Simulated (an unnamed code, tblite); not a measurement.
Removing an electron: Ga(NCMe)H3 (C2H6GaN). Charge 0, multiplicity 1. Geometry: r2SCAN-D4/def2-SVP. The unnamed code, gas phase; energy differences of separate SCF runs; the oxidised species was run as a doublet alone.

```xyz
10

Ga    0.157    2.324    0.847
N     0.016    0.335    0.122
C    -0.054   -0.751   -0.273
C    -0.142   -2.108   -0.768
H    -1.053   -2.228   -1.373
H    -0.176   -2.813    0.076
H     0.736   -2.336   -1.391
H     1.534    2.181    1.595
H    -1.158    2.334    1.709
H     0.140    3.061   -0.542
```

The xTB rows come from tblite. HOMO above LUMO, or a gap near zero within one spin, warns that the state may not be the lowest or that an electron is smeared out.

```tsv
level	−HOMO (eV)	vertical IE (eV)	−LUMO (eV)	HOMO–LUMO gap (eV)	remarks
GFN1-xTB	11.45	14.32	7.54	3.91	–
GFN2-xTB	10.68	13.54	7.73	2.95	–
r2SCAN-D4/def2-TZVP	6.37	9.42	1.40	4.97	gap within one spin near zero (+1 doublet)
PBE0-D4/def2-TZVP	7.28	9.54	0.57	6.71	–
```

Relaxing the oxidised species (r2SCAN-D4/def2-SVP) changes its energy by -0.83 eV at PBE0-D4/def2-TZVP, so the adiabatic ionisation energy to this nearest minimum is 8.71 eV.  Run but left out: PBE-D4/def2-TZVP (charge +1 doublet: an occupied level 0.22 eV above an empty one).  Raw xTB energy differences between charge states are shifted by several eV; the methods need an empirical correction for them.

Wall times with 10 atoms in the input: PBE0-D4/def2-TZVP single point in the unnamed code (3 runs), 1.4 to 6 s each on 4 threads; r2SCAN-D4/def2-TZVP single point in the unnamed code (2 runs), 2.1 to 5 s each on 4 threads. They ran on AMD EPYC 7B13. The times give a sense of scale, and aren't a controlled comparison. The hosts were shared, so the times are rough. The unnamed code was a development build.
